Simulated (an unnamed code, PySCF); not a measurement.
Input for PySCF:
```python
from pyscf import gto, scf, cc

mol = gto.Mole()
mol.atom = '''
    Cl   -2.73072671    0.82234927    0.34660235
    B    -1.27096731    0.05406610    0.02701600
    N    -1.29475643   -1.33089952   -0.53880789
    B    -0.05552587   -1.78948111   -0.73099154
    N     1.21020199   -1.39411078   -0.57434133
    B     1.27233114   -0.01011264   -0.00906130
    Cl    2.77744721    0.68335351    0.26846757
    N     0.01900471    0.61248138    0.25019471
    H    -2.19207396   -1.76248352   -0.71168277
    H     2.07935311   -1.87027065   -0.77227399
    H     0.04813061    1.55114757    0.63363382
'''
mol.basis = 'sto-3g'
mol.charge = 1
mol.verbose = 3
mol.build()

mf = scf.RHF(mol)
mf.kernel()

mycc = cc.CCSD(mf, frozen=16)
mycc.kernel()
et = mycc.ccsd_t()
print('E(CCSD(T)) = %.10f' % (mycc.e_tot + et))
```

**Question.** Give the equivalent unnamed-code input.

**Answer.** This is not unique; one that fits is 
Unnamed-code input:
```yaml
crystal:
  periodic: [false, false, false]
  atoms:
    - {symbol: Cl, position_ang: [-2.73072671, 0.82234927, 0.34660235]}
    - {symbol: B, position_ang: [-1.27096731, 0.05406610, 0.02701600]}
    - {symbol: N, position_ang: [-1.29475643, -1.33089952, -0.53880789]}
    - {symbol: B, position_ang: [-0.05552587, -1.78948111, -0.73099154]}
    - {symbol: N, position_ang: [1.21020199, -1.39411078, -0.57434133]}
    - {symbol: B, position_ang: [1.27233114, -0.01011264, -0.00906130]}
    - {symbol: Cl, position_ang: [2.77744721, 0.68335351, 0.26846757]}
    - {symbol: N, position_ang: [0.01900471, 0.61248138, 0.25019471]}
    - {symbol: H, position_ang: [-2.19207396, -1.76248352, -0.71168277]}
    - {symbol: H, position_ang: [2.07935311, -1.87027065, -0.77227399]}
    - {symbol: H, position_ang: [0.04813061, 1.55114757, 0.63363382]}
basis:
  gaussian:
    orbitals: STO-3G
total_charge: 1
magnetization: {spin_polarized: false}
correlation: {method: ccsd_t, electrons: outside_noble_gas}
accuracy: high
```

Both were run: PySCF gave -1145.735476 Eh and the unnamed code -1145.735476 Eh, 0.000 mEh apart.
